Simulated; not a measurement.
Question: All-electron calculation, scalar-relativistic Kohn-Sham, r2SCAN, spin-polarised, spherical densities, finite nucleus; open shells are filled with parallel spins first (spin-orbit coupling, left out, can overturn this in heavy ions); meta-GGA in the generalised Kohn-Sham scheme; Fermi nuclear charge, rms radius of each element as measured or else 0.836 A^(1/3) + 0.57 fm. Program: a radial shooting solver on a logarithmic mesh with Libxc functionals. Each species is in its NIST ground configuration. Rank Mn3+, Re3+, Bh3+, Tc3+ by mean radius of the outermost orbital (bohr), largest first.

Answer: Bh3+ 1.88, Re3+ 1.66, Tc3+ 1.50, Mn3+ 1.03.

Timing: 8 timed runs behind this took 0.16 to 0.43 s of wall time each (median 0.28 s), on one thread (processor not recorded).
